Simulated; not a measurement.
Molecule: BHI (charge -1, singlet). 
Coordinates optimised at B3LYP-D3(BJ)/def2-TZVP:
SMILES: [BH-]I
```xyz
3

B     -1.0393    -1.8854     0.4400
H     -1.9445    -1.6313    -0.3611
I      0.1347     0.2087    -0.0347
```
Charge -1, spin multiplicity 1.

Basis-set convergence of Hartree-Fock and MP2 correlation energies (hartree) with the program. Conventions: valence correlation only, UHF/UKS for unpaired electrons, spin-orbit terms neglected. Frozen are the shells of the preceding noble gas and the d and f shells that filled before the atom's block. Past Kr the def2 sets carry scalar-relativistic core potentials.

In the largest basis the Hartree-Fock reference is not the lowest determinant (it is unstable), so HF and MP2 rows are strained. 

| basis | functions | E(HF) | E(corr, MP2) |
|---|---|---|---|
| def2-SVPD | 63 | -321.85219 | -0.19065 |
| def2-TZVPPD | 113 | -321.88854 | -0.24187 |
| def2-QZVPPD | 187 | -321.89052 | -0.26809 |

Extrapolate the correlation energy of the two largest sets (X = 3 and 4) as X^-3.

E(corr) = (64·(-0.26809) - 27·(-0.24187))/37 = -0.2872 Eh, an estimate of the basis-set limit. The largest set recovers 93.3 % of it.
